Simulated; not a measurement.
An input meant for SiH2Me(OMe) (C2H8OSi) (charge 0, singlet).

```yaml
crystal:
  periodic: [false, false, false]
  atoms:
    - {symbol: Si, position_ang: [0.384262, 0.553313, 0.260416]}
    - {symbol: H, position_ang: [0.402409, 0.620437, 1.759145]}
    - {symbol: H, position_ang: [1.806895, 0.573405, -0.215673]}
    - {symbol: C, position_ang: [-0.584126, 1.969673, -0.461482]}
    - {symbol: H, position_ang: [-0.141759, 2.936983, -0.173919]}
    - {symbol: H, position_ang: [-1.626179, 1.949427, -0.105686]}
    - {symbol: H, position_ang: [-0.597071, 1.911269, -1.561085]}
    - {symbol: O, position_ang: [-0.361858, -0.855201, -0.237518]}
    - {symbol: C, position_ang: [0.091541, -2.140665, 0.115093]}
    - {symbol: H, position_ang: [1.123654, -2.328520, -0.238971]}
    - {symbol: H, position_ang: [-0.569268, -2.888729, -0.350707]}
    - {symbol: H, position_ang: [0.071489, -2.301381, 1.210368]}
basis:
  gaussian: {orbitals: aug-cc-pVDZ, final_grid: {core_spheres: 5, valence_spheres: 4, degree: 11}}
hamiltonian: {xc: {name: HF}}
correlation: {method: mp2, frozen_orbitals: {Si: 9}}
output: {forces: true}
```

```sh
$ dft run in.yaml --threads 4 --pin off --events-out ev --progress --plain --max-ram 3916MiB
```

Task: Predict how the program answers.

Result: The program refused the input. Frozen orbitals are typed for one element alone, and the program wants a count for each (the count typed has to fit that element's core, too).
```
Functional definition: HF
Error: "frozen_orbitals" has no count for H
```

Run time: the run behind this (12 atoms in its input) lasted 0.05 s of wall time on 4 threads of Arm Neoverse V1. The host was shared, so the time is rough. The program was a development build.
